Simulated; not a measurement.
C2H6BFSe, SMILES `C[Se]B(C)F` at its PBE0-D4/def2-TZVP geometry, where that method's forces vanish. Charge 0, multiplicity 1.

```xyz
11

C    -0.1264    0.3753    1.8292
Se    1.5700    0.0452    0.9260
B     0.9668   -0.2714   -0.8908
C    -0.5024   -0.2425   -1.4110
F     1.9489   -0.5258   -1.7568
H     0.1147    0.5852    2.8695
H    -0.7613   -0.5060    1.7757
H    -0.6262    1.2368    1.3927
H    -1.2628   -0.1493   -0.6372
H    -0.6177    0.5994   -2.1033
H    -0.7037   -1.1470   -1.9939
```

Task: What forces (eV/Å) does r2SCAN-D4/def2-TZVPP give on these atoms? (An estimate is asked.)

Result: The calculation gave: 
```
C1  -0.167  0.036  0.109
Se2  0.183 -0.017 -0.005
B3  -0.142  0.020  0.041
C4  -0.013  0.000  0.030
F5   0.127 -0.033 -0.114
H6  -0.008 -0.006 -0.030
H7   0.015  0.022 -0.003
H8   0.010 -0.023  0.006
H9   0.004  0.000 -0.034
H10 -0.007 -0.018  0.001
H11 -0.002  0.019 -0.001
```

Wall-clock times of runs on this molecule (11 atoms): PBE0-D4/def2-TZVPP single point, 6 s; r2SCAN-D4/def2-TZVPP single point, 9.5 s; PBE0-D4/def2-TZVP relaxation, 46 s; PBE0-D4/def2-TZVP vibrational analysis, 5.4 min. They ran on 4 threads (processor not recorded). The program was a development build.
